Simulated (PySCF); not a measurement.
## Heavy-atom effects in NbSe(OSiH3)3, H9NbO3SeSi3

Geometry:
```tsv
atom	x (Å)	y (Å)	z (Å)
Nb1	0.001	0.020	0.208
Se2	0.106	-0.011	2.495
O3	1.598	-0.705	-0.453
Si4	3.116	-1.397	-0.270
H5	3.518	-1.324	1.164
H6	4.082	-0.644	-1.120
H7	3.051	-2.817	-0.718
O8	-0.212	1.796	-0.353
Si9	-0.380	3.448	-0.110
H10	-0.554	3.714	1.346
H11	-1.574	3.917	-0.870
H12	0.843	4.131	-0.620
O13	-1.461	-1.018	-0.337
Si14	-2.762	-2.055	-0.117
H15	-3.168	-2.037	1.317
H16	-2.349	-3.429	-0.521
H17	-3.884	-1.590	-0.981
```

[PySCF integrals, density fitting: GIAO shieldings; PBE0/pcSseg-1 (x2c-TZVPall-2c with s functions decontracted on Nb, x2c-TZVPall-2c with s functions decontracted on Se, pcSseg-1 with s functions decontracted on Si), gas phase, Gaussian nuclear model, PBE0-D3(BJ)/def2-SVP geometry]

Equivalent atoms are averaged.

Isotropic shieldings, SFX2C-1e:
```csv
atoms,σ (ppm)
Nb1,-406
Se2,-473
Si4/Si9/Si14,366.0
O3/O8/O13,56.1
H5/H6/H7/H10/H11/H12/H15/H16/H17,25.84
```

Task: What does spin–orbit coupling add to each value?

Result: 
```csv
atoms,place against the nearest atom past Zn,spin change,"σ, full (ppm)"
Nb1,itself,+262,-144
Se2,itself,+375,-98
Si4/Si9/Si14,2 bonds away,+17.4,383.3
O3/O8/O13,bonded,-2.0,54.0
H5/H6/H7/H10/H11/H12/H15/H16/H17,3 bonds away,-0.18,25.66
```

Spin change: spin–orbit X2C less spin-free X2C; at a heavy nucleus it also holds the spin-dependent field terms, which shield all compounds of the element alike (a few ppm at F already). At H5/H6/H7/H10/H11/H12/H15/H16/H17 (3 bonds away): deshielded by 0.18 ppm, so its chemical shift rises against a spin-free estimate.

Task: How much does spin–orbit coupling lower the total energy, and what happens to the HOMO–LUMO gap?

Result: With screened-nuclear spin–orbit coupling the energy falls by 7.8 eV, nearly all of it in the cores of the heavy atoms; the gap goes from 5.26 to 5.13 eV.

Of two timed runs behind this (inputs of 17 atoms), the shorter took 4.8 min of wall time and the longer 18 min, on one thread of Arm Neoverse V2. The hosts were shared with other jobs.
